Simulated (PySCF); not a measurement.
**Worked example: chemical shift, span and skew from a shielding tensor**

Al2(mu-F)2(OH)4 (Al2F2H4O4), SMILES [OH][Al]([OH])[F].[OH][Al]([OH])[F] (of the two monomers; the molecule is their bridged dimer), neutral, multiplicity 1. Atoms are numbered in the order given.

```xyz
12

Al    -0.0036    -1.4009     0.0000
Al     0.0036     1.4009     0.0000
F      0.0000     0.0000    -1.1710
O      1.5330    -2.1046     0.0000
H      1.7043    -3.0460     0.0000
O     -1.4387    -2.2879     0.0000
H     -2.3399    -1.9672     0.0000
F      0.0000     0.0000     1.1710
O      1.4387     2.2879     0.0000
H      2.3399     1.9672     0.0000
O     -1.5330     2.1046     0.0000
H     -1.7043     3.0460     0.0000
```
Charge 0, spin multiplicity 1.

Coordinates come from a PBE0-D3(BJ)/def2-SVP optimisation. The isomer is the one that the SMILES or the coordinates give; other isomers of the formula were not compared. The values are those of a single conformer.

GIAO shieldings from HF/pcSseg-1 (PySCF), non-relativistic, no solvent. The symmetric part of the tensor of F3 has the principal values 363.4, 397.4, 415.0 ppm. The same nucleus in CFCl3 has σ = 238.5 ppm at this level (PySCF, at its B3LYP-D3(BJ)/def2-TZVP geometry).

Task: Work out the isotropic shielding, the ¹⁹F shift against CFCl3, the span and the skew.

Result: 
σ(iso) = (σ11 + σ22 + σ33)/3 = 391.9 ppm. δ = σ(ref) − σ(iso) = 238.5 − (391.9) = -153.4 ppm.
Span Ω = σ33 − σ11 = 51.6 ppm. Skew κ = 3(σ(iso) − σ22)/Ω = -0.32. Tumbling in solution averages the tensor to δ; in a static solid the shielding alone would spread this spin-1/2 line over Ω.
